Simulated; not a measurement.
Trial structure: VOCl3, start shape: square planar, trans Cl/Cl, Cl/O.

```xyz
5

V      0.0000    -0.1134     0.0000
Cl     2.4972    -0.1134     0.0000
Cl     0.0000     2.3838     0.0000
Cl    -2.4972    -0.1134     0.0000
O      0.0000    -2.0436     0.0000
```
Charge 0, spin multiplicity 1.

**Question.** Does this structure survive relaxation with PBE-D3(BJ)/def2-TZVP, restricted as run, and what comes out?

**Answer.** After 7 energy evaluations the energy has fallen by 63.1 kcal/mol and the intended bonds are there, in a shape that is square planar, trans Cl/Cl, Cl/O. The end point (C2v): saddle of order 1 or more (200i, 27i cm⁻¹; values under 40i may be noise). The lowest imaginary mode moves mainly O5. The symmetry of the start probably held the run here.
Displaced along the imaginary mode, the structure relaxes by a further 70.8 kcal/mol and now the bonds are those of the previous point, in a shape that is tetrahedral (now against before: Cl–V 2.15 against 2.22/2.33 Å; sorted bond angles differing by up to 72°). The end point (C3v): minimum.

Final geometry:
Bond lengths (Å): V1–Cl2 2.147, V1–Cl3 2.147, V1–Cl4 2.147, V1–O5 1.572; angles (°): Cl2–V1–Cl3 110.5, Cl2–V1–Cl4 110.6, Cl2–V1–O5 108.4, Cl3–V1–Cl4 110.5, Cl3–V1–O5 108.4, Cl4–V1–O5 108.4.

Bonds are judged by distance (1.2 times the sum of covalent radii, 1.32 for bridging hydrogen, 1.5 where pieces are held stiffly; atoms across a flat four-ring of two O, N, S or halogen bridges, and doubly bridged s-block atoms, are not joined).
